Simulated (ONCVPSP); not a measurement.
Pt (Z = 78): ONCV pseudisation with PBEsol, scalar-relativistic reference atom.

- Element: platinum
- Generator: ONCVPSP 4.0.1
- Type: optimised norm-conserving Vanderbilt (ONCV)
- Functional: PBEsol
- Relativity: scalar-relativistic
- Frozen core: [Xe]
- Valence charge: 24
- Reference configuration: 4f14 5d9 6s1
- Partial waves: 6s: rc 1.85 bohr, ncon 4, nbas 9, qcut 3.2 1/bohr, 1 projector; p scattering state at 0.2 Ha: rc 1.80 bohr, ncon 3, nbas 7, qcut 4.1 1/bohr, 3 projectors, debl 1.9 Ha; 5d: rc 2.15 bohr, ncon 3, nbas 7, qcut 6 1/bohr, 2 projectors, debl 2.8 Ha; 4f: rc 0.90 bohr, ncon 5, nbas 10, qcut 21.2 1/bohr, 2 projectors, debl 2.5 Ha
- Local potential: polynomial inside 0.60 bohr (lpopt 5, dvloc0 0 Ha)
- Core correction: none

All-electron outer shells of the reference configuration (PBEsol, scalar-relativistic, ld1.x):

```json
{"shell": "4f", "level (eV)": "-70.14", "outermost node (bohr)": "–", "outermost maximum (bohr)": "0.38"}
{"shell": "5p", "level (eV)": "-56.04", "outermost node (bohr)": "0.53", "outermost maximum (bohr)": "0.98"}
{"shell": "5d", "level (eV)": "-6.17", "outermost node (bohr)": "0.57", "outermost maximum (bohr)": "1.26"}
{"shell": "6s", "level (eV)": "-5.70", "outermost node (bohr)": "1.14", "outermost maximum (bohr)": "2.38"}
```

**Question.** Is a potential produced?

**Answer.** No. ONCVPSP 4.0.1 stopped with "optimize: ERROR ps0norm > uunorm, code will stop": the continuity conditions at rc already need more norm inside rc than the all-electron wave has, so norm conservation cannot be met. It happened in the s channel.

The ONCVPSP run behind this lasted 0.48 s of wall time on one thread (processor not recorded).
